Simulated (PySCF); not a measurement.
One molecule, one basis, several functionals.

Species: C4H7NSi.
Geometry (PBE0-D3(BJ)/def2-SVP, Å), atoms numbered from 1 in this order:
```
atom  x, y, z in Å
C1     2.3147    0.2293   -1.2503
C2     1.8047    0.0353   -0.1679
C3     1.1316   -0.2056    1.0926
Si4   -0.6936   -0.6299    0.8157
N5    -1.4534    0.8092    0.1646
C6    -1.9195    0.9185   -1.0027
H7     2.7833    0.4043   -2.2006
H8     1.6132   -1.0293    1.6467
H9     1.1743    0.6890    1.7373
H10   -1.3331   -0.9345    2.1279
H11   -0.7971   -1.8151   -0.0984
H12   -2.3547    1.8760   -1.3468
H13   -1.9387    0.0984   -1.7532
```

PySCF, pcSseg-1 basis, density fitting, gas phase, PBE0-D3(BJ)/def2-SVP geometry. One functional is left out:

| functional | exact exchange (%) | HOMO energy (eV) | LUMO energy (eV) | dipole moment (D) |
| --- | --- | --- | --- | --- |
| B97-D | 0 | -5.78 | -1.93 | 0.948 |
| BLYP | 0 | -5.65 | -1.89 | 0.901 |
| BP86 | 0 | -5.88 | -2.14 | 0.938 |
| LDA | 0 | -5.84 | -2.29 | 0.942 |
| OPBE | 0 | -5.75 | -1.95 | 0.921 |
| PBE | 0 | -5.76 | -2.05 | 0.908 |
| B3LYP | 20 | -6.94 | -1.16 | 1.050 |
| PBE0 | 25 | -7.17 | -0.92 | 1.089 |
| mPW1PW91 | 25 | -7.21 | -0.93 | 1.110 |
| BHandHLYP | 50 | -8.46 | 0.33 | 1.230 |

Task: Predict the row of B97-2 (21 % exact exchange) by straight lines through the other rows, and check it.

Result: 
```
         property   line  computed  computed − line  B3LYP (20 %), for comparison
 HOMO energy (eV)  -6.94     -6.92            +0.02                         -6.94
 LUMO energy (eV)  -1.07     -0.98            +0.09                         -1.16
dipole moment (D)  1.060     1.079           +0.019                         1.050
```

Task: Which of these properties follows the share of exact exchange most closely, and which least?

Result: Most closely the HOMO energy, least the dipole moment; the correlations over the tabulated rows are HOMO energy -0.997, LUMO energy 0.990, dipole moment 0.988. The HOMO energy moves by -0.546 eV for every 10 %. Functionals with the same share still differ in their other parts: at 0 % BLYP and BP86 differ by 0.23 eV in it.

Time and hardware: 11 timed runs behind this (inputs of 13 atoms) needed 14 to 21 s of wall time each (median 17 s), on one thread of Arm Neoverse V1. For example: BHandHLYP/pcSseg-1 NMR shielding, 14 s; B97-2/pcSseg-1 NMR shielding, 15 s; PBE0/pcSseg-1 NMR shielding, 16 s; PBE/pcSseg-1 NMR shielding, 20 s; BLYP/pcSseg-1 NMR shielding, 21 s; OPBE/pcSseg-1 NMR shielding, 21 s. The times give a sense of scale, and aren't a controlled comparison. The hosts were shared, so the times are rough.
